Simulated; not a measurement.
Reactions of CH7BFNSn (`FBN[CH2][SnH3]`).

Gas-phase electronic energies from the program, PBE0-D4/def2-TZVP geometries. CCSD(T)/CBS is the MP2 limit (def2-TZVPP, def2-QZVPP) plus CCSD(T) − MP2 in def2-TZVPP, frozen cores. This one scheme is used for every species. Functionals use def2-TZVPP. Elements past krypton have def2 core potentials. For Ge, Sn outer-core shells are correlated without core-valence functions, which leaves a few kJ/mol of doubt a bond. Scalar relativity is left out up to krypton. Each species was taken in one conformer, which may not be the lowest.

```
                                                            reaction  CCSD(T)/CBS(def2) (kJ/mol)
               `FBN[CH2][SnH3]` + `N=C=O` → `O=C=[N][SnH3]` + `CNBF`                           ?
       `FBN[CH2][SnH3]` + `C[SiH](O)O` → `C[SiH](O)[SnH3]` + `OCNBF`                         142
`FBN[CH2][SnH3]` + `C[NH][GeH3]` → `C[N]([GeH3])BF` + `N[CH2][SnH3]`                          -3
                  `FBN[CH2][SnH3]` + `NCF` → `FC[NH][SnH3]` + `CNBF`                         -21
           `FBN[CH2][SnH3]` + `[SnH4]` → `[SnH3][CH2][SnH3]` + `NBF`                         -81
       `FBN[CH2][SnH3]` + `N=C(O)CO` → `N=C(O)[CH2][SnH3]` + `OCNBF`                         -42
                   `FBN[CH2][SnH3]` + `CF` → `FBF` + `CN[CH2][SnH3]`                           ?
```

**Question.** Fill in the missing values. (Best estimate.)

**Answer.** The program gave: `FBN[CH2][SnH3]` + `N=C=O` → `O=C=[N][SnH3]` + `CNBF`: -75.9 kJ/mol; `FBN[CH2][SnH3]` + `CF` → `FBF` + `CN[CH2][SnH3]`: -47.8 kJ/mol.

Largest T1 diagnostic: 0.018, for `N=C=O`.

Wall times of runs on species here (4 to 13 atoms): PBE0-D4/def2-TZVPP single point (20 runs), 0.45 to 9.5 s each; PBE0-D4/def2-TZVP vibrational analysis (15 runs), 7.5 s to 6.9 min each. They ran on 2 to 4 threads of various AMD EPYC, Arm Neoverse and Intel Xeon processors (where recorded). Some hosts were shared, and the program was a development build.
